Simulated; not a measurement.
All-electron atom: Bh6+ in [Rn] 5f14 6d1. Method: scalar-relativistic Kohn-Sham, PBE, spin-polarised, spherical densities, finite nucleus; open shells are filled with parallel spins first (spin-orbit coupling, left out, can overturn this in heavy ions); Fermi nuclear charge, rms radius 5.97 fm (estimated from 0.836 A^(1/3) + 0.57 fm); computed with a radial shooting solver on a logarithmic mesh with Libxc functionals.

Radial electron density D(r) = 4 pi r^2 rho(r):

r (bohr),D(r) (e/bohr),spin D(r)
0.001841,92.48,-0.000153
0.002495,117.3,-0.000186
0.003382,141.1,-0.000213
0.004583,158.9,-0.000231
0.006212,164.6,-0.000251
0.008418,156.4,-0.000310
0.01141,142.7,-0.000451
0.01546,143.2,-0.000520
0.02096,172.8,0.000424
0.0284,212.7,0.00508
0.03849,215.1,0.0175
0.05217,180.8,0.0369
0.0707,185.8,0.0456
0.09581,218.6,0.0191
0.1299,176.9,-0.00833
0.176,147.2,0.0414
0.2385,166.6,0.0663
0.3232,104.8,-0.00221
0.4381,64.13,0.113
0.5937,63.42,0.117
0.8047,40.68,-0.0410
1.091,21.71,0.402
1.478,9.023,0.852
2.003,2.038,0.543
2.715,0.2246,0.130
3.679,0.01096,0.00961
4.986,0.0001472,0.000145

D(r) has 5 maxima, at r = 0.00602, 0.0336, 0.0966, 0.229, 0.531 bohr, and minima at 0.0133, 0.0593, 0.166, 0.445 bohr, inside which lie 1.78, 10.56, 30.37, 62.88 electrons.

Run time: the calculation behind this needed 0.35 s of wall time on one thread (processor not recorded).
